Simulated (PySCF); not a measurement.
**Computed structure and properties of PtH2(CO)2**

System: PtH2(CO)2 (singlet); start: template (C2v). Method: PySCF 2.14.0, RKS BP86, Pt def2-SVP with ECP60, H def2-SVP, C def2-SVP, O def2-SVP; non-relativistic Hamiltonian with scalar-relativistic core potentials where named; density fitting; no spin-orbit coupling.

Input of the relaxation:

```python
mol = gto.M(atom='''
Pt     0.27966     0.27966    -0.00000
H      1.99966     0.27966     0.00000
H      0.27966     1.99966    -0.00000
C     -1.65234     0.27966    -0.00000
O     -2.80234     0.27966    -0.00000
C      0.27966    -1.65234     0.00000
O      0.27966    -2.80234     0.00000''',
    basis={'Pt': 'def2-SVP', 'H': 'def2-SVP', 'C': 'def2-SVP', 'O': 'def2-SVP'},
    ecp={'Pt': 'def2-SVP'},
    charge=0, spin=0)
mf = dft.RKS(mol, xc='B88,P86')
mf.grids.atom_grid = (50, 194)
mf = mf.density_fit()  # fitting sets: Pt def2-universal-JKFIT, H def2-universal-JKFIT, C def2-universal-JKFIT, O def2-universal-JKFIT
mf.conv_tol = 1e-08; mf.max_cycle = 55
mf.kernel(dm0)  # dm0: converged density of the start geometry
# quasi-Newton relaxation in Cartesian coordinates to a largest gradient under 0.00045 Eh/bohr, steps kept in the point group
```

Run from Python with OMP_NUM_THREADS=2; the lines above give its settings. Where DIIS fails, smearing, a level shift and second-order steps follow.
It took 32 s on 2 threads of Arm Neoverse V1, with other jobs on the host, from the converged density of the start.

Course of the relaxation:

| step | energy above end (eV) | largest force component within the symmetry (eV/Å) |
| --- | --- | --- |
| 0 | 0.3483 | 1.204 |
| 1 | 0.1370 | 0.595 |
| 2 | 0.0531 | 0.334 |
| 3 | 0.0375 | 0.378 |
| 4 | 0.0223 | 0.374 |
| 5 | 0.0134 | 0.353 |
| 6 | 0.0034 | 0.107 |
| 7 | 0.0009 | 0.143 |
| 8 | 0.0006 | 0.240 |
| 9 | 0.0000 | 0.016 |
| 10 | 0.0000 | 0.011 |

Relaxed geometry (C2v):

```xyz
7

Pt    0.1623    0.1623    0.0000
H     1.7699    0.3475    0.0000
H     0.3475    1.7699    0.0000
C    -1.7884    0.4144    0.0000
O    -2.9115    0.6693    0.0000
C     0.4144   -1.7884    0.0000
O     0.6693   -2.9115    0.0000
```

```tsv
contact	Å
Pt1–H2 (H)	1.618
Pt1–H3 (H)	1.618
Pt1–C4 (CO)	1.967
Pt1–C6 (CO)	1.967
```

On the finer grid (75, 302):

```
HOMO                                                          : -6.88 eV
LUMO                                                          : -3.31 eV
Dipole about the centre of mass                               : 1.52 D
Set of Mulliken populations of Pt1 outside the core potential : s 3.05, p 6.28, d 8.60, f 0.02
D3(BJ) dispersion energy (not in the energies)                : -0.283 eV
```

| atom | Mulliken (e) | Löwdin (e) | spin (e) |
| --- | --- | --- | --- |
| Pt1 | 0.05 | -0.27 | 0.00 |
| H2 | -0.01 | -0.07 | 0.00 |
| H3 | -0.01 | -0.07 | 0.00 |
| C4 | -0.01 | 0.12 | 0.00 |
| O5 | 0.00 | 0.09 | 0.00 |
| C6 | -0.01 | 0.12 | 0.00 |
| O7 | 0.00 | 0.09 | 0.00 |

On the grid (50, 194), as all that follows. Harmonic modes: a minimum; lowest 75 cm⁻¹ (negative: unstable), highest 2175 cm⁻¹, zero-point energy 0.827 eV.

Taking off one H (charge -1, singlet; the rest: singlet) in vacuum, both parts rigid, costs 12.40 eV; the small basis without counterpoise inflates it. Most of it is the attraction of opposite charges; other ways to part are cheaper, and one spin state was tried for the rest.

Rigid scan of H along the line from its metal, all other atoms held (where the atom bridges, its other bond changes as well):

```csv
distance to H2 (Å),energy (eV)
1.32,1.246
1.42,0.465
1.52,0.099
1.62,0.000
1.72,0.072
1.82,0.249
2.02,0.762
2.32,1.628
2.72,2.641
3.22,3.551
```

Taking off one CO (charge 0, singlet; the rest: singlet) in vacuum, both parts rigid, costs 1.78 eV; the small basis without counterpoise inflates it.

Rigid scan of CO along the line from its metal, all other atoms held (where the atom bridges, its other bond changes as well):

```json
{"distance to C4 (Å)": "1.67", "energy (eV)": "1.294"}
{"distance to C4 (Å)": "1.77", "energy (eV)": "0.466"}
{"distance to C4 (Å)": "1.87", "energy (eV)": "0.095"}
{"distance to C4 (Å)": "1.97", "energy (eV)": "0.000"}
{"distance to C4 (Å)": "2.07", "energy (eV)": "0.064"}
{"distance to C4 (Å)": "2.17", "energy (eV)": "0.211"}
{"distance to C4 (Å)": "2.37", "energy (eV)": "0.583"}
{"distance to C4 (Å)": "2.67", "energy (eV)": "1.067"}
{"distance to C4 (Å)": "3.07", "energy (eV)": "1.447"}
{"distance to C4 (Å)": "3.57", "energy (eV)": "1.651"}
```

One start shape was tried, so this needn't be the lowest isomer.
